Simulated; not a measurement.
A set of 12 reactions (group exchange), with CCSD(T)/CBS values in kJ/mol:

```tsv
reaction	ΔE
`CB(C)N` + `[SiH3]BO[SiH3]` → `C[SiH2]BO[SiH3]` + `CBN`	6.3
`N=C[O][AlH2]` + `CB[SiH2]C` → `C[SiH2][B](C)[AlH2]` + `N=CO`	147.4
`NC[SiH2][AlH2]` + `B/C=C/O` → `B/C=C(\O)CN` + `[AlH2][SiH3]`	19.4
`[BH2][GeH2][O][SiH2]F` + `COC(C)=O` → `[BH2][GeH2][O]C` + `CC(=O)O[SiH2]F`	41.2
`COC(=O)c1ccc(Cl)cc1` + CH₄ → `COC(C)=O` + `Clc1ccccc1`	18.9
`[CH3][GeH]([Cl])[CH]=O` + `CC(C)=O` → `[CH3][GeH]([CH3])[Cl]` + `CC(=O)C=O`	-29.0
`C#C[CH](O)[GeH3]` + BH₃ → `B[CH](O)[GeH3]` + `C#C`	-45.7
`FC[SiH2][ZnH]` + `[CH3][AlH2]` → `[CH3][AlH][SiH2]CF` + `[ZnH2]`	-4.8
`CCO[SiH3]` + `F[C]1=C[CH2][AlH]1` → `F[C]1=C([SiH3])[CH2][AlH]1` + `CCO`	78.5
`N=C[O][AlH2]` + `BN` → `N=CBN` + `[OH][AlH2]`	-27.4
`N=COC[SeH]` + `N=C[SiH3]` → `N=C([SiH3])[SeH]` + `COC=N`	-48.8
`[SiH3]OB(S)S` + `CI` → `SBS` + `[SiH3]OCI`	193.8
```

Program: an electronic-structure code. Geometries: PBE0-D4/def2-TZVP. ΔE: electronic, gas phase. CBS: MP2 limit from def2 TZ/QZ plus the TZ coupled-cluster correction, frozen cores. This one scheme is used for every species. Double bonds are as drawn, so ΔE can hold a change between cis and trans. DFT in def2-TZVPP. B3LYP here is the variant with VWN-RPA as its local correlation; programs differ in this. Elements past krypton have def2 core potentials. For Ge, I, Se outer-core shells are correlated without core-valence functions, which leaves a few kJ/mol of doubt a bond. Scalar relativity is left out up to krypton. Each species was taken in one conformer, which may not be the lowest. Close contacts that the SMILES don't draw, and that count in the energies: F···Al 2.06 Å in `[CH3][AlH][SiH2]CF`.

(1) Give the mean, mean absolute and largest difference (level minus CCSD(T)/CBS, kJ/mol) for: PBE-D4, PBE0-D4, B3LYP-D4, ωB97X-V, ωB97M-V, r2SCAN, B3LYP, HF/def2-TZVPP, MP2/def2-TZVPP, SCS-MP2/def2-TZVPP, HF/def2-QZVPP, MP2/def2-QZVPP, HF/CBS(def2), CCSD/CBS(def2). (An estimate is asked.)

The largest T1 diagnostic in the set is 0.016, for `[ZnH2]` (customary mark 0.02).

CCSD(T)/CBS is a level of theory with its own doubt, and the functionals carry their triple-zeta basis error, so these figures describe this set and don't rank the functionals.

## Answers

(1) Computed: 
```json
{"level": "PBE-D4", "mean": "-4.8", "mean absolute": "9.3", "largest": "-22.9"}
{"level": "PBE0-D4", "mean": "-2.2", "mean absolute": "5.4", "largest": "-17.5"}
{"level": "B3LYP-D4", "mean": "1.6", "mean absolute": "3.6", "largest": "11.3"}
{"level": "ωB97X-V", "mean": "1.2", "mean absolute": "2.8", "largest": "11.9"}
{"level": "ωB97M-V", "mean": "0.3", "mean absolute": "1.6", "largest": "7.9"}
{"level": "r2SCAN", "mean": "-1.4", "mean absolute": "5.0", "largest": "12.6"}
{"level": "B3LYP", "mean": "2.5", "mean absolute": "4.6", "largest": "10.6"}
{"level": "HF/def2-TZVPP", "mean": "10.6", "mean absolute": "12.8", "largest": "34.2"}
{"level": "MP2/def2-TZVPP", "mean": "1.2", "mean absolute": "3.1", "largest": "8.1"}
{"level": "SCS-MP2/def2-TZVPP", "mean": "2.8", "mean absolute": "3.7", "largest": "11.0"}
{"level": "HF/def2-QZVPP", "mean": "11.0", "mean absolute": "13.3", "largest": "34.1"}
{"level": "MP2/def2-QZVPP", "mean": "1.2", "mean absolute": "2.9", "largest": "8.5"}
{"level": "HF/CBS(def2)", "mean": "11.0", "mean absolute": "13.3", "largest": "34.1"}
{"level": "CCSD/CBS(def2)", "mean": "1.6", "mean absolute": "2.3", "largest": "4.9"}
```

Wall times of runs on species here (3 to 18 atoms): PBE-D4/def2-TZVPP single point (46 runs), 0.3 to 7.5 s each on 2 to 4 threads, plus one NVIDIA H100 GPU for 2 of the runs; B3LYP-D4/def2-TZVPP single point (46 runs), 0.4 to 11 s each on 2 to 4 threads, plus one NVIDIA H100 GPU for 2 of the runs; B97M-V/def2-TZVPP single point (32 runs), 0.85 to 17 s each on 2 to 4 threads, plus one NVIDIA H100 GPU for 2 of the runs; CCSD(T)/def2-QZVPP single point (10 runs), 3.9 s to 9.2 min each on 2 to 4 threads, plus one NVIDIA H100 GPU for 2 of the runs; PBE0-D4/def2-TZVP relaxation (46 runs), 0.85 s to 2 min each on 2 to 4 threads, plus one NVIDIA H100 GPU for 3 of the runs; PBE0-D4/def2-TZVP vibrational analysis (31 runs), 1.7 s to 4.9 min each on 2 to 4 threads, plus one NVIDIA H100 GPU for one of the runs. They ran on various AMD EPYC, Arm Neoverse and Intel Xeon processors (where recorded). Some hosts and some GPUs were shared, so the times are rough. The program was a development build.
